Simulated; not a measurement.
Reactions of CH$_{8}$BNOSi, SMILES `CB(N)O[SiH3]`.

Program: an electronic-structure code. Geometries: PBE0-D4/def2-TZVP. ΔE: electronic, gas phase. CCSD(T)/CBS adds triple-zeta CCSD(T) − MP2 to the extrapolated MP2 energy (def2 sets, frozen cores). This one scheme is used for every species, atoms too. Functionals use def2-TZVPP. B3LYP here is the variant with VWN-RPA as its local correlation; programs differ in this. No spin–orbit coupling; open shells (•) take unrestricted orbitals. Spin–orbit coupling would lower the free atoms: a little for B, C, O, Si. Elements past krypton have def2 core potentials. For In, Se outer-core shells are correlated without core-valence functions, so the limit isn't a true one: a few kJ/mol of doubt a bond, and 10 to 20 or more in all where bonds break to atoms. Scalar relativity is left out up to krypton. One conformer a species, not always the lowest.

```json
{"reaction": "`CB(N)O[SiH3]` → `CB(N)O` + `[SiH2]`", "CCSD(T)/CBS(def2) (kJ/mol)": "326"}
{"reaction": "`CB(N)O[SiH3]` + `NC(O)O` → `OC(O)N[SiH3]` + `CB(N)O`", "CCSD(T)/CBS(def2) (kJ/mol)": "?"}
{"reaction": "`CB(N)O[SiH3]` + H₂O → `O[SiH3]` + `CB(N)O`", "CCSD(T)/CBS(def2) (kJ/mol)": "?"}
{"reaction": "`CB(N)O[SiH3]` + `O[SiH3]` → `CB(O[SiH3])O[SiH3]` + NH₃", "CCSD(T)/CBS(def2) (kJ/mol)": "-18"}
{"reaction": "`CB(N)O[SiH3]` + `OC[SeH]` → `C[Se]CO` + `NBO[SiH3]`", "CCSD(T)/CBS(def2) (kJ/mol)": "37"}
{"reaction": "`CB(N)O[SiH3]` + H₂S → `NB(S)O[SiH3]` + CH₄", "CCSD(T)/CBS(def2) (kJ/mol)": "?"}
{"reaction": "`CB(N)O[SiH3]` + `[CH3][In]([OH])[F]` → `[CH3][In]([F])[O][SiH3]` + `CB(N)O`", "CCSD(T)/CBS(def2) (kJ/mol)": "-17"}
{"reaction": "`CB(N)O[SiH3]` + HCl → `NB(Cl)O[SiH3]` + CH₄", "CCSD(T)/CBS(def2) (kJ/mol)": "-83"}
{"reaction": "`CB(N)O[SiH3]` → B• + C• + 8 H• + N• + O• + Si•", "CCSD(T)/CBS(def2) (kJ/mol)": "4953"}
```

Question: Fill in the missing values. (An estimate is asked.)

Answer: Computed: `CB(N)O[SiH3]` + `NC(O)O` → `OC(O)N[SiH3]` + `CB(N)O`: +52.3 kJ/mol; `CB(N)O[SiH3]` + H₂O → `O[SiH3]` + `CB(N)O`: +8.6 kJ/mol; `CB(N)O[SiH3]` + H₂S → `NB(S)O[SiH3]` + CH₄: -56.3 kJ/mol.

Largest T1 diagnostic: 0.016, for `[CH3][In]([OH])[F]`.

Wall-clock times of runs on species here (2 to 15 atoms): PBE0-D4/def2-TZVPP single point (19 runs), 0.2 to 9.5 s each on 2 to 4 threads, plus one NVIDIA H100 GPU for one of the runs; PBE0-D4/def2-TZVP vibrational analysis (16 runs), 0.8 s to 3.1 min each on 2 to 4 threads, plus one NVIDIA H100 GPU for 2 of the runs. They ran on various AMD EPYC and Arm Neoverse processors (where recorded). Some hosts and some GPUs were shared with other jobs. The program was a development build.
